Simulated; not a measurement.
The gradient vanishes at this geometry of C4H6S, reached from a start meant as C4H6S (point group C1).

```xyz
11

C      1.8614    -0.5228     0.1145
C      1.1827     0.6177    -0.1030
C     -0.2517     0.8127     0.0595
C     -1.1712    -0.1652    -0.0786
S     -2.8688     0.0665     0.2868
H      1.3718    -1.4181     0.5037
H      1.7437     1.5022    -0.4237
H      2.9326    -0.5875    -0.0761
H     -0.5923     1.8287     0.2831
H     -0.8717    -1.1717    -0.3803
H     -3.3358    -0.9634    -0.4564
```
Charge 0, spin multiplicity 1.

**Question.** A frequency calculation with PBE-D3(BJ)/def2-TZVP, restricted follows. What does it show?

**Answer.** Minimum. Harmonic wavenumbers (cm⁻¹): 120, 174, 207, 250, 324, 524 (the lowest ones). The finite-difference Hessian keeps the D3 coordination weights fixed. The intended structure (SMILES CC1=C[C@H]1S) lies 104.6 kJ/mol higher at this level.
